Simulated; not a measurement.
Calculated with an electronic-structure code (gas phase, PBE0-D4/def2-TZVP geometries, no zero-point term in ΔE). CCSD(T)/CBS adds triple-zeta CCSD(T) − MP2 to the extrapolated MP2 energy (def2 sets, frozen cores). Double bonds are as drawn, so ΔE can hold a change between cis and trans. DFT in def2-TZVPP. B3LYP here is the variant with VWN-RPA as its local correlation; programs differ in this. Each species was taken in one conformer, which may not be the lowest. Close contacts that the SMILES don't draw, and that count in the energies: H···Si 1.62 Å in `C[SiH2]C1[SiH2][SiH2]1`.

`C/C=C/[SiH2]C` + `COC1[SiH2][SiH2]1` → `C[SiH2]C1[SiH2][SiH2]1` + `C/C=C\OC`  (formal exchange of groups at the Si–C bond)

Task: Is it downhill or uphill in electronic energy at CCSD(T)/CBS, and by how much? (Best estimate.)

Result: Computed: Downhill: ΔE = -7.5 kcal/mol.

Task: What do these levels give: r2SCAN-D4, PBE0-D4, B3LYP-D4, ωB97X-V, ωB97M-V, PBE, r2SCAN, PBE0, B3LYP, HF/def2-TZVPP, MP2/def2-TZVPP, MP2/CBS(def2)? (Estimate.)

Result: Computed: r2SCAN-D4 -6.8, PBE0-D4 -8.1, B3LYP-D4 -7.7, ωB97X-V -5.7, ωB97M-V -9.9, PBE -6.8, r2SCAN -6.5, PBE0 -6.8, B3LYP -5.2, HF/def2-TZVPP -3.3, MP2/def2-TZVPP -8.5, MP2/CBS(def2) -8.0 kcal/mol.

Largest T1 diagnostic among the species: 0.014.

In def2-TZVPP, CCSD(T) changes the Hartree–Fock value by −4.7 kcal/mol (the triples alone add −0.5 kcal/mol) and MP2 changes it by −5.2 kcal/mol. The D4 term adds −2.4 kcal/mol with B3LYP and −1.3 kcal/mol with PBE0; it sums over pairs of atoms, weighted by their polarisabilities, and B3LYP, whose exchange is more repulsive, gets the larger term.

Wall times of runs on species here (13 to 15 atoms): PBE0-D4/def2-TZVPP single point (4 runs), 0.9 to 5.5 s each on 2 to 4 threads, plus one NVIDIA H100 GPU for one of the runs; PBE0-D4/def2-TZVP vibrational analysis (3 runs), 59 s to 5 min each on 4 threads. They ran on various AMD EPYC and Intel Xeon processors. The hosts and some GPUs were shared with other jobs. The program was a development build.
